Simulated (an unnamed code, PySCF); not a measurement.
ClTe, charge +1, singlet, geometry from GFN2-xTB (all electrons, no relativity), with bond 2-1 at 1.4 times its length. Base run: CASSCF(2,2)/STO-3G in PySCF.

The PySCF input:
```python
from pyscf import gto, scf, mcscf
import numpy

mol = gto.M(
    atom='''
Te   -0.00000000   -0.00000000   -0.54661504
Cl    0.00000000    0.00000000    2.55944453
''',
    basis='sto-3g',
    charge=1,
    verbose=4,
)

mf = scf.RHF(mol)
mf.kernel()
mc = mcscf.CASSCF(mf, 2, 2)
mc.fix_spin_(ss=0.0)
mc.kernel()
occ = numpy.linalg.eigvalsh(mc.fcisolver.make_rdm1(mc.ci, mc.ncas, mc.nelecas))[::-1]
ss = mc.fcisolver.spin_square(mc.ci, mc.ncas, mc.nelecas)[0]
print('natural occupations', occ.round(4), ' <S^2>', round(ss, 4))
```

Programs used: unnamed code, PySCF; a row that names a program was run with it.

Each row names what was changed in the base input (with any setting that the change needs).

| change | ΔE vs base (mEh) | natural occupations | <S^2> of the state | outcome |
|---|---|---|---|---|
| base | 0.000 | 1.00 1.00 | 0.00 | converged |
| fix_spin_ = off | -51.759 | 1.00 1.00 | 2.00 | converged |
| active space = 6 electrons, 4 orbitals | - | - | - | not converged |
| start = MP2 natural orbitals | ? | ? | 0.00 | converged |
| state_average = 2 states | 0.000 | - | - | converged |
| solver = newton | 0.000 | 1.00 1.00 | 0.00 | converged |
| code = unnamed | ? | - | - | converged |
| conv_tol = 1e-5 | 0.000 | 1.00 1.00 | 0.00 | converged |
| correction = SC-NEVPT2 | ? | 1.00 1.00 | 0.00 | converged |
| code = unnamed; correction = SC-NEVPT2, all electrons | -59.173 | - | - | converged |
| active space = 6 electrons, 5 orbitals | -73.111 | 1.88 1.66 1.09 1.00 0.38 | 0.00 | converged |

Complete the blanks.


- start = MP2 natural orbitals, ΔE vs base (mEh): -44.070
- start = MP2 natural orbitals, natural occupations: 1.63 0.37
- code = unnamed, ΔE vs base (mEh): -48.443
- correction = SC-NEVPT2, ΔE vs base (mEh): -40.369

Active orbitals are taken around the Fermi level unless the row says otherwise; CASSCF can end in different local minima, and two programs can end on different orbitals. State-averaged rows give the lowest state.
